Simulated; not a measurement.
C3H7FOSi, SMILES `C[Si]1(F)CCO1`, relaxed with RKS PBE0-D4/def2-TZVP from a PBE-D4/def2-SVP geometry. The force threshold is 0.005 eV/Å; the program also tests the step.

The species carries charge 0 and has multiplicity 1.

Start:

```xyz
13

C     0.460   -2.046    0.159
Si   -0.520   -0.464    0.090
F    -2.042   -0.828    0.588
C     0.108    1.210    0.688
C    -0.083    1.599   -0.805
O    -0.518    0.340   -1.404
H     0.402   -2.510    1.164
H     1.524   -1.863   -0.089
H     0.053   -2.772   -0.575
H    -0.537    1.760    1.400
H     1.157    1.253    1.039
H     0.855    1.940   -1.296
H    -0.859    2.381   -0.958
```

By how much does the energy fall, and how many steps does the optimiser take? (An estimate is asked.)

The calculation gave: 10.31 kJ/mol, in 8 steps, 1 of them rejected.

Which bonds change most? (Best estimate.)

The calculation gave: Si2–F3 from 1.643 to 1.598 Å; Si2–O6 from 1.697 to 1.655 Å; Si2–C4 from 1.886 to 1.863 Å.

Give the relaxed structure. (An estimate is asked.)

Computed: 
```xyz
13

C     0.455   -2.013    0.148
Si   -0.528   -0.453    0.081
F    -2.003   -0.822    0.572
C     0.096    1.193    0.694
C    -0.072    1.579   -0.792
O    -0.530    0.331   -1.376
H     0.435   -2.446    1.150
H     1.494   -1.830   -0.135
H     0.036   -2.748   -0.545
H    -0.547    1.743    1.379
H     1.125    1.233    1.050
H     0.861    1.880   -1.271
H    -0.825    2.354   -0.956
```

Wall time of a run on this molecule (13 atoms): PBE0-D4/def2-TZVP relaxation, 12 s. It ran on one NVIDIA H100 GPU, with 2 threads of AMD EPYC 7R13. The host and GPU were shared with other jobs. The program was a development build.
